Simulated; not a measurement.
Bk3+, configuration [Rn] 5f8 (the NIST ground configuration). Method: Dirac Kohn-Sham, LDA (Slater exchange, Perdew-Wang correlation), spin-unpolarised, spherical densities, point nucleus; open shells fill j = l - 1/2 first; computed with a radial shooting solver on a logarithmic mesh with Libxc functionals.

Unscreened Slater integrals over Kohn-Sham orbitals (eV). Large and small components are both included.

integral,value
"F0(5f7/2,5f7/2)",20.954
"F2(5f7/2,5f7/2)",10.341
"F4(5f7/2,5f7/2)",6.7255
"F6(5f7/2,5f7/2)",4.9277
"F0(5f7/2,5f5/2)",21.237
"F2(5f7/2,5f5/2)",10.488
"F4(5f7/2,5f5/2)",6.8249
"G2(5f7/2,5f5/2)",10.473
"G4(5f7/2,5f5/2)",6.8170
"G6(5f7/2,5f5/2)",4.9968
"F0(5f7/2,6p3/2)",16.400
"F2(5f7/2,6p3/2)",7.1474
"G2(5f7/2,6p3/2)",4.6012
"G4(5f7/2,6p3/2)",3.4090
"F0(5f7/2,6p1/2)",18.230
"G4(5f7/2,6p1/2)",4.6196
"F0(5f5/2,5f5/2)",21.531
"F2(5f5/2,5f5/2)",10.648
"F4(5f5/2,5f5/2)",6.9358
"F0(5f5/2,6p3/2)",16.519
"F2(5f5/2,6p3/2)",7.0815
"G2(5f5/2,6p3/2)",4.4100
"G4(5f5/2,6p3/2)",3.2899
"F0(5f5/2,6p1/2)",18.397
"G2(5f5/2,6p1/2)",6.2310
"F0(6p3/2,6p3/2)",14.457
"F2(6p3/2,6p3/2)",7.9267
"F0(6p3/2,6p1/2)",15.448
"G2(6p3/2,6p1/2)",7.8362
"F0(6p1/2,6p1/2)",16.790

Time and hardware: the run behind this took 0.24 s of wall time on one thread (processor not recorded).
